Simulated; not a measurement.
Relaxation path of CH3F (start shape: seesaw, trans H/H). Method: B3LYP (VWN5)-D3(BJ)/def2-TZVP, restricted.

```xyz
5

C     -0.0852    -0.2422     0.0000
H     -0.0852    -0.2422     1.1249
H     -0.0852    -0.2422    -1.1249
H      1.0398    -0.2422     0.0000
F     -0.7843     0.9687     0.0000
```
Charge 0, spin multiplicity 1.

Energy above the end point at the optimiser's evaluations (trial steps that it rejected included):

(evaluation, kcal/mol): (1, 69.76); (2, 27.93); (3, 5.70); (4, 0.37); (5, 0.02); (6, 0.01); (7, 0.00); (8, 0.00)

Distances along the way (Å):

| evaluation | C1–H4 | C1–H2 | C1–H3 |
|---|---|---|---|
| 1 | 1.12 | 1.12 | 1.12 |
| 2 | 1.13 | 1.14 | 1.14 |
| 3 | 1.10 | 1.15 | 1.15 |
| 5 | 1.09 | 1.09 | 1.09 |
| 6 | 1.09 | 1.09 | 1.09 |
| 8 | 1.09 | 1.09 | 1.09 |

Outcome: the intended bonds are there, in a shape that is tetrahedral; minimum (C3v).
